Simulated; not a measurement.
A set of 12 reactions (ligand exchange), with CCSD(T)/CBS values in kJ/mol:

```
                                                                   reaction      ΔE
          `OB[Si](F)(F)Cl` + `[NH2][AlH2]` → `OB[NH][AlH2]` + `F[SiH](F)Cl`  -126.7
                                `[OH][Ge][OH]` + H₂S → `[OH][Ge][SH]` + H₂O   -14.1
                               `C[S][Sn][NH2]` + HCl → `C[S][Sn][Cl]` + NH₃  -101.1
            `[NH2][Sc]([NH2])[F]` + `CNC` → `C[N](C)[Sc]([NH2])[NH2]` + H–F   125.1
                  `FBC[SiH3]` + `OC(O)[SiH3]` → `OC([SiH3])O[SiH3]` + `CBF`   -76.1
             `C[CH2][Al]([SiH3])[Cl]` + HCl → `C[CH2][Al]([Cl])[Cl]` + SiH₄  -161.7
`O=C([SeH])O[SiH3]` + `CO[SiH](O)Cl` → `CO[SiH](Cl)O[SiH3]` + `O=C(O)[SeH]`   -23.4
                              `BOC[SiH2]Cl` + `OCF` → `BOCF` + `OC[SiH2]Cl`    13.0
                    `N[SiH](F)Cl` + `N[SiH2]S` → `N[SiH2]S[SiH](N)Cl` + H–F    69.4
                                `B[SiH2]OBF` + `FCS` → `FBSCF` + `B[SiH2]O`    75.8
              `C=C([SiH3])[NH][AlH2]` + H₂S → `[AlH2][SH]` + `C=C(N)[SiH3]`   -19.6
 `O[SiH]([SiH3])[O][AlH2]` + `C1NCS1` → `[SiH3]N1CSC1` + `O[SiH2][O][AlH2]`   -54.6
```

Computed with an electronic-structure code on PBE0-D4/def2-TZVP structures; ΔE is electronic, products minus reactants. CCSD(T)/CBS adds triple-zeta CCSD(T) − MP2 to the extrapolated MP2 energy (def2 sets, frozen cores). This one scheme is used for every species. DFT in def2-TZVPP. Elements past krypton have def2 core potentials. For Ge, Sc, Se, Sn outer-core shells are correlated without core-valence functions, which leaves a few kJ/mol of doubt a bond. Scalar relativity is left out up to krypton. Each species was taken in one conformer, which may not be the lowest.

**Question.** Give the mean, mean absolute and largest difference (level minus CCSD(T)/CBS, kJ/mol) for: r2SCAN-D4, PBE0-D4, ωB97X-V, B2PLYP, PBE, r2SCAN, HF/def2-TZVPP, SCS-MP2/def2-TZVPP, CCSD/def2-TZVPP, CCSD(T)/def2-TZVPP, HF/def2-QZVPP, SCS-MP2/def2-QZVPP, MP2/CBS(def2), CCSD/CBS(def2). (Estimate.)

**Answer.** Computed: 
| level | mean | mean absolute | largest |
| --- | --- | --- | --- |
| r2SCAN-D4 | 0.9 | 3.7 | 15.2 |
| PBE0-D4 | 1.1 | 7.2 | 13.6 |
| ωB97X-V | 3.6 | 4.2 | 21.5 |
| B2PLYP | 2.2 | 5.3 | 18.0 |
| PBE | 4.7 | 9.5 | 20.7 |
| r2SCAN | 1.4 | 4.5 | 18.0 |
| HF/def2-TZVPP | 1.7 | 16.3 | 41.7 |
| SCS-MP2/def2-TZVPP | 0.1 | 5.6 | -12.2 |
| CCSD/def2-TZVPP | 2.7 | 4.0 | 10.3 |
| CCSD(T)/def2-TZVPP | 2.0 | 2.4 | 6.4 |
| HF/def2-QZVPP | 1.9 | 17.1 | 45.0 |
| SCS-MP2/def2-QZVPP | -0.9 | 4.8 | -12.3 |
| MP2/CBS(def2) | -4.0 | 4.1 | -11.2 |
| CCSD/CBS(def2) | 0.7 | 2.4 | 7.5 |

The largest T1 diagnostic in the set is 0.016, for `C[S][Sn][NH2]` (customary mark 0.02).

CCSD(T)/CBS is a level of theory with its own doubt, and the functionals carry their triple-zeta basis error, so these figures describe this set and don't rank the functionals.

Wall-clock times of runs on species here (2 to 16 atoms): PBE0-D4/def2-TZVPP single point (45 runs), 0.15 to 11 s each on 2 to 4 threads, plus one NVIDIA H100 GPU for 3 of the runs; wB97X-V/def2-TZVPP single point (45 runs), 0.4 to 16 s each on 2 to 4 threads, plus one NVIDIA H100 GPU for 3 of the runs; PBE0-D4/def2-TZVP relaxation (45 runs), 0.6 to 86 s each on 2 to 4 threads, plus one NVIDIA H100 GPU for 4 of the runs; PBE0-D4/def2-TZVP vibrational analysis (35 runs), 0.8 s to 4.5 min each on 2 to 4 threads, plus one NVIDIA H100 GPU for one of the runs. They ran on various AMD EPYC, Arm Neoverse and Intel Xeon processors (where recorded). Some hosts and some GPUs were shared with other jobs. The program was a development build.
